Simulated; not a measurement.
The same ligand exchange along the group O, S, Se.

Gas-phase electronic energies from the program, PBE0-D4/def2-TZVP geometries. CCSD(T)/CBS adds triple-zeta CCSD(T) − MP2 to the extrapolated MP2 energy (def2 sets, frozen cores). This one scheme is used for every species. Functionals use def2-TZVPP. def2 core potentials past Kr. For Se, Sn outer-core shells are correlated without core-valence functions, which leaves a few kJ/mol of doubt a bond. Scalar relativity is left out up to krypton. One conformer a species, not always the lowest.

| reaction | CCSD(T)/CBS(def2) (kJ/mol) |
| --- | --- |
| `[OH][SnH3]` + `C#CN` → `C#C[NH][SnH3]` + H₂O | ? |
| `[SH][SnH3]` + `C#CN` → `C#C[NH][SnH3]` + H₂S | 52 |
| `[SeH][SnH3]` + `C#CN` → `C#C[NH][SnH3]` + H₂Se | 72 |

Fill in the missing values. (Estimate.)

The program gave: `[OH][SnH3]` + `C#CN` → `C#C[NH][SnH3]` + H₂O: +4.4 kJ/mol.

Largest T1 diagnostic: 0.014, for `C#C[NH][SnH3]`.

Wall times of runs on species here: PBE0-D4/def2-TZVP vibrational analysis (8 runs), 0.8 s to 2.9 min each. They ran on 2 to 4 threads of AMD EPYC 7R13 or Arm Neoverse V1 (where recorded). Some shared hosts; development build.
